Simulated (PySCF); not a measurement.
Cost against size for one kind of job: GIAO PBE0/pcSseg-1 NMR shielding, non-relativistic, gas phase in PySCF; work: shieldings, charges and field gradients. Hardware: an Arm Neoverse V2 with one thread, no GPU, shared host. Other jobs ran on the host; a repeat could differ by tens of per cent or more.

| species (SMILES) | atoms | electrons | basis functions | SCF cycles | wall time |
| --- | --- | --- | --- | --- | --- |
| CCB(F)F | 10 | 40 | 110 | 12 | 5.7 s |
| O[SiH2]O[SiH3] | 10 | 50 | 112 | 13 | 6.0 s |
| NBCBF | 11 | 38 | 115 | 12 | ? |
| CC(C)[SeH] | 12 | 60 | 132 | 11 | ? |
| N#CCO[S@@](=O)[O-] | 9 | 62 | 136 | 15 | 12 s |
| Fc1cc[se]c1Cl | 9 | 86 | 160 | 12 | 17 s |
| C=C[SiH2]CC(=C)C#N | 17 | 66 | 188 | 14 | 29 s |
| CN[Si@@H](N)SC(C)C | 22 | 82 | 220 | 12 | 44 s |
| C#CC#[C][Ge@@H]([NH2])[N](C)C=O | 18 | 98 | 234 | 14 | 55 s |
| CCP(C[SiH3])CC(F)(F)F | 22 | 98 | 244 | 14 | ? |

Estimate the withheld figures.

`NBCBF`: 8.3 s; `CC(C)[SeH]`: 10 s; `CCP(C[SiH3])CC(F)(F)F`: 61 s.

With all rows, how does the wall time grow with the number of basis functions N?

A straight line through log(time) against log(N) has slope 2.9 between N = 110 and 244, and the rows scatter about it by a factor of about 1.1 (standard error of the fit). This is a fit to these rows, whose iteration counts differ, not the method's formal scaling.
